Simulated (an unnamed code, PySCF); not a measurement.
Torsion C1–C2–B3–Cl4 in C2H4BCl (SMILES C=CBCl); at each angle all else is relaxed with GFN2-xTB, and the levels are single points there.
Geometry at 180° (charge 0, multiplicity 1):
```xyz
8

C     -1.178     0.081    -0.145
C     -0.129    -0.379     0.538
B      1.334     0.024     0.231
Cl     2.595    -0.623     1.165
H     -1.054     0.773    -0.963
H     -2.193    -0.209     0.080
H     -0.327    -1.072     1.348
H      1.605     0.770    -0.634
```

On the grid 0° to 330°, 270° is the highest and 180° the lowest point at MP2/CBS(cc-pV(T+d)Z, cc-pV(Q+d)Z) + ΔCCSD(T)/cc-pV(T+d)Z.

Cores are frozen in the correlated methods. Rows in STO-3G carry no dispersion term and start afresh at each structure.

The values were computed with the unnamed code; PySCF for STO-3G rows. Each number belongs to the level named beside it.

Problem. Estimate the energy at 270° less that at 180° that HF/STO-3G returns for this input.

Solution. 29 kJ/mol
